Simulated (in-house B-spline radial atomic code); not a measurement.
Ionisation energies along the 58-electron series, configuration 1s2 2s2 2p6 3s2 3p6 3d10 4s2 4p6 4d10 4f5/2(6) 4f7/2(6), as differences of self-consistent energies. Dirac energy differences include first-order Breit, QED and recoil terms. NIST's values go from ground level to ground level; the uncertainty of those that are theory runs from under 0.1 % in few-electron ions to several per cent in heavy many-electron ones. Computed with an all-electron radial atomic-structure program (B-spline basis): Dirac-Hartree-Fock, jj configuration that fills j = l - 1/2 first, finite nuclei.

For ions that NIST doesn't list, the configuration is carried over from the isoelectronic series.

A number in brackets counts the electrons of a j subshell.

```tsv
ion	configuration after	ionisation energy (eV)	IE/(q+1)² (eV)	-ε less Coulomb ΔSCF (eV)	Breit and QED recoil part (eV)	tabulated value (eV)	tabulated kind	computed minus tabulated (eV)
Md43+	[Kr] 4d10 4f5/2(6) 4f7/2(5)	2146.0	1.1085	3.838	-0.3789	2020	tabulated theory	126
No44+	[Kr] 4d10 4f5/2(6) 4f7/2(5)	2235.4	1.1039	3.8396	-0.42384	2110	tabulated theory	125
Lr45+	[Kr] 4d10 4f5/2(6) 4f7/2(5)	2326.5	1.0995	3.8409	-0.4711	2190	tabulated theory	137
Rf46+	[Kr] 4d10 4f5/2(6) 4f7/2(5)	2419.3	1.0952	3.8421	-0.52069	-	-	-
Db47+	[Kr] 4d10 4f5/2(6) 4f7/2(5)	2513.8	1.0911	3.843	-0.57268	-	-	-
Sg48+	[Kr] 4d10 4f5/2(6) 4f7/2(5)	2610.0	1.087	3.8437	-0.62712	-	-	-
Bh49+	[Kr] 4d10 4f5/2(6) 4f7/2(5)	2707.8	1.0831	3.8443	-0.68406	-	-	-
Hs50+	[Kr] 4d10 4f5/2(6) 4f7/2(5)	2807.3	1.0793	3.8446	-0.74352	-	-	-
Mt51+	[Kr] 4d10 4f5/2(6) 4f7/2(5)	2908.5	1.0756	3.8448	-0.80562	-	-	-
Ds52+	[Kr] 4d10 4f5/2(6) 4f7/2(5)	3011.4	1.0721	3.8448	-0.87038	-	-	-
Rg53+	[Kr] 4d10 4f5/2(6) 4f7/2(5)	3116.0	1.0686	3.8446	-0.93787	-	-	-
Cn54+	[Kr] 4d10 4f5/2(6) 4f7/2(5)	3222.2	1.0652	3.8442	-1.0082	-	-	-
Fl56+	[Kr] 4d10 4f5/2(6) 4f7/2(5)	3439.6	1.0587	3.8428	-1.1579	-	-	-
Mc57+	[Kr] 4d10 4f5/2(6) 4f7/2(5)	3550.9	1.0555	3.8419	-1.2373	-	-	-
Lv58+	[Kr] 4d10 4f5/2(6) 4f7/2(5)	3663.8	1.0525	3.8407	-1.32	-	-	-
Ts59+	[Kr] 4d10 4f5/2(6) 4f7/2(5)	3778.3	1.0495	3.8394	-1.406	-	-	-
Og60+	[Kr] 4d10 4f5/2(6) 4f7/2(5)	3894.6	1.0466	3.8379	-1.4953	-	-	-
```

Cost: 34 timed runs behind this took 0.49 to 1.8 s of wall time each (median 0.81 s), on one thread (processor not recorded).
